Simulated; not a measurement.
`OB(F)F` + `C=N` → `C=NB(F)F` + H₂O at 700 K and 1 bar (ligand exchange at a B–O bond).

Program: an electronic-structure code. Geometries: PBE0-D4/def2-TZVP. ΔE: electronic, gas phase. CBS: MP2 limit from def2 TZ/QZ plus the TZ coupled-cluster correction, frozen cores. This one scheme is used for every species. One conformer a species, not always the lowest.

| species | CCSD(T)/CBS energy (Eh) | H − E (kJ/mol) | S (J/(mol·K)) |
| --- | --- | --- | --- |
| `OB(F)F` | -300.33752 | 106.9 | 333.0 |
| `C=N` | -94.52360 | 135.6 | 268.6 |
| `C=NB(F)F` | -318.45710 | 161.8 | 384.8 |
| H₂O | -76.37941 | 80.5 | 218.4 |

H − E and S are ideal-gas, rigid-rotor, harmonic terms from PBE0-D4/def2-TZVP, for one conformer and one mirror image of each species. 1 Eh = 2625.50 kJ/mol, R = 8.31446 J/(mol·K).

Problem. By hand: ΔE, ΔH, ΔS and ΔG.

Solution. ΔE = (-318.45710) + (-76.37941) − (-300.33752) − (-94.52360) = 0.02461 Eh = 64.6 kJ/mol. Δ(H − E) = 161.8 + 80.5 − 106.9 − 135.6 = -0.2, so ΔH = 64.4 kJ/mol. ΔS = 384.8 + 218.4 − 333.0 − 268.6 = 1.6 J/(mol·K). ΔG = 64.4 − 700 × (1.6)/1000 = 63.3 kJ/mol.

Problem. By hand: the equilibrium constant, and the temperature at which ΔG would vanish if ΔH and ΔS stayed fixed.

Solution. log₁₀ K = −ΔG/(RT ln 10) = -4.7. ΔG = 0 at ΔH/ΔS = 40250 K, far beyond where these terms or the molecules hold.

The number of gas molecules stays the same, so ΔS is small and ΔH decides. A doubt of 5 kJ/mol in ΔE shifts log₁₀ K by 0.4 here. Other conformers and mirror images would add mixing entropy, several J/(mol·K) or more a flexible species. These are equilibria of isolated gas molecules and say nothing of rates. Largest T1 diagnostic: 0.013 (customary marks: 0.02 for closed shells, 0.045 for open ones).

Wall times of runs on species here (3 to 7 atoms): PBE0-D4/def2-TZVP relaxation (4 runs), 0.8 to 28 s each; PBE0-D4/def2-TZVP vibrational analysis (4 runs), 0.8 to 74 s each. They ran on 2 to 4 threads of Arm Neoverse V2 or Intel Xeon Platinum 8259CL (where recorded). Some hosts were shared, so the times are rough. The program was a development build.
